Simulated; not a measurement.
The same ligand exchange along the group B, Al, Ga, In.

Calculated with an electronic-structure code (gas phase, PBE0-D4/def2-TZVP geometries, no zero-point term in ΔE). CBS: MP2 limit from def2 TZ/QZ plus the TZ coupled-cluster correction, frozen cores. This one scheme is used for every species. Functionals use def2-TZVPP. Elements past krypton have def2 core potentials. For Ga, In outer-core shells are correlated without core-valence functions, which leaves a few kJ/mol of doubt a bond. Scalar relativity is left out up to krypton. One conformer a species, not always the lowest.

```csv
reaction,CCSD(T)/CBS(def2) (kcal/mol)
`[SiH3]OB(Cl)Cl` + `SC1CO1` → `[SiH3]SC1CO1` + `OB(Cl)Cl`,?
`[SiH3][O][Al]([Cl])[Cl]` + `SC1CO1` → `[SiH3]SC1CO1` + `[OH][Al]([Cl])[Cl]`,11.6
`[SiH3][O][Ga]([Cl])[Cl]` + `SC1CO1` → `[SiH3]SC1CO1` + `[OH][Ga]([Cl])[Cl]`,9.3
`[SiH3][O][In]([Cl])[Cl]` + `SC1CO1` → `[SiH3]SC1CO1` + `[OH][In]([Cl])[Cl]`,9.9
```

Problem. Fill in the missing values. (An estimate is asked.)

Solution. Computed: `[SiH3]OB(Cl)Cl` + `SC1CO1` → `[SiH3]SC1CO1` + `OB(Cl)Cl`: +7.2 kcal/mol.

Largest T1 diagnostic: 0.014, for `[OH][In]([Cl])[Cl]`.

Wall times of runs on species here: PBE0-D4/def2-TZVP vibrational analysis (9 runs), 37 s to 2.8 min each. They ran on 2 to 4 threads of various AMD EPYC and Arm Neoverse processors (where recorded), plus one NVIDIA H100 GPU for one of the runs. Some shared hosts and GPUs; development build.
